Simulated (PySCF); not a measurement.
# Predicted spectroscopic data

One computed conformer, one averaged value for each set of equivalent atoms, gas phase, no relativistic terms. PBE0/pcSseg-1 with gauge-including orbitals; geometry from GFN2-xTB; PySCF 2.14.

δ = σ(ref) − σ, references computed at the same level: $^{1}$H, $^{13}$C vs TMS. Splittings of carbon signals by F and P are missing where no couplings were computed. Where no couplings were computed, multiplicities follow the n + 1 count of equivalent neighbours, and m marks all less simple cases (inequivalent or close neighbours, rings, F or P nearby). Shifts are as computed. Against solution values, carbons near 30 ppm lie about +3 ppm off and those near 130 ppm about +5 ppm; carbons on Cl a further +6 ppm. Of 1211 compounds with measured shifts, 218 miss one by over three times the rms of a fit or turn the order of signals round; such compounds aren't used in these exercises. Carbons bonded to Cl come out too deshielded. OH and NH positions are gas-phase values without hydrogen bonding to other molecules.

Compound 1 (C5H8Cl2Si). $^{1}$H NMR (600 MHz, computed): δ 5.90 (d, 1H), 4.75 (m, 1H), 4.32 (m, 1H), 4.19 (m, 1H), 3.12 (m, 1H), 0.31 (m, 3H). $^{13}$C{$^{1}$H} NMR (computed): δ 151.1 (C), 138.9 (CH), 56.6 (CH), 49.7 (CH), -6.7 (CH3). Structure: SMILES C[SiH2][C@@H]1C(Cl)=C[C@@H]1Cl.

Compound 2 (C3H2F6O). $^{1}$H NMR (600 MHz, computed): δ 4.55 (m, 1H), 2.11 (br s, 1H). $^{13}$C{$^{1}$H} NMR (computed): δ 130.6 (C), 77.2 (CH). Structure: (CF3)2CHOH (HFIP) (SMILES OC(C(F)(F)F)C(F)(F)F).

Of two timed runs behind this (PBE0/pcSseg-1 NMR shielding; inputs of 12 to 16 atoms), the shorter took 21 s of wall time and the longer 59 s, on one thread of Arm Neoverse N1 (where recorded). Some hosts were shared with other jobs.
